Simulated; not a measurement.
`CCNBN` + H₂ → `BNCC` + NH₃  (hydrogenolysis of a B–N bond)

Computed with an electronic-structure code on PBE0-D4/def2-TZVP structures; ΔE is electronic, products minus reactants. CCSD(T)/CBS is the MP2 limit (def2-TZVPP, def2-QZVPP) plus CCSD(T) − MP2 in def2-TZVPP, frozen cores. This one scheme is used for every species. DFT in def2-TZVPP. Each species was taken in one conformer, which may not be the lowest.

| species | PBE0 energy (Eh) |
| --- | --- |
| `CCNBN` | -215.88595 |
| H₂ | -1.16849 |
| `BNCC` | -160.51504 |
| NH₃ | -56.51575 |

(1) Work out ΔE.

Largest T1 diagnostic among the species: 0.012.

Results:

(1) ΔE = (-160.51504) + (-56.51575) − (-215.88595) − (-1.16849) = 0.02365 Eh = +62.1 kJ/mol. CCSD(T)/CBS gives +61.6 kJ/mol.

In def2-TZVPP, CCSD(T) changes the Hartree–Fock value by +7.6 kJ/mol (the triples alone add +2.2 kJ/mol) and MP2 changes it by +13.2 kJ/mol. The D4 term adds +5.5 kJ/mol with B3LYP and +3.1 kJ/mol with PBE0; it sums over pairs of atoms, weighted by their polarisabilities, and B3LYP, whose exchange is more repulsive, gets the larger term.

B3LYP here is the variant with VWN-RPA as its local correlation; programs differ in this.

Wall times of runs on species here (2 to 14 atoms): PBE0-D4/def2-TZVPP single point (4 runs), 0.05 to 3.3 s each; CCSD(T)/def2-TZVPP single point (4 runs), 0.1 s to 3.3 min each. They ran on 2 to 4 threads of AMD EPYC 7R13 or Arm Neoverse V2 (where recorded). Some hosts were shared with other jobs. The program was a development build.
